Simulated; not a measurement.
Species: Tm4+. Configuration: [Xe] 4f11 (the NIST ground configuration). Calculated with a radial shooting solver on a logarithmic mesh with Libxc functionals: scalar-relativistic Kohn-Sham, RPBE, spin-polarised, spherical densities, finite nucleus; open shells are filled with parallel spins first (spin-orbit coupling, left out, can overturn this in heavy ions); Fermi nuclear charge, rms radius 5.2256 fm.

X-ray form factor f0, the Fourier transform of the density (f0(0) = 65):

sin(theta)/lambda (1/angstrom)  f0 (electrons)
0.05                                    64.455
0.1                                     62.892
0.15                                    60.501
0.2                                     57.547
0.25                                    54.300
0.3                                     50.990
0.4                                     44.777
0.5                                     39.482
0.6                                     35.064
0.8                                     28.129
1                                       23.077
1.25                                    18.892
1.5                                     16.289
2                                       12.800

The calculation behind this took 0.27 s (wall time) on one thread (processor not recorded).
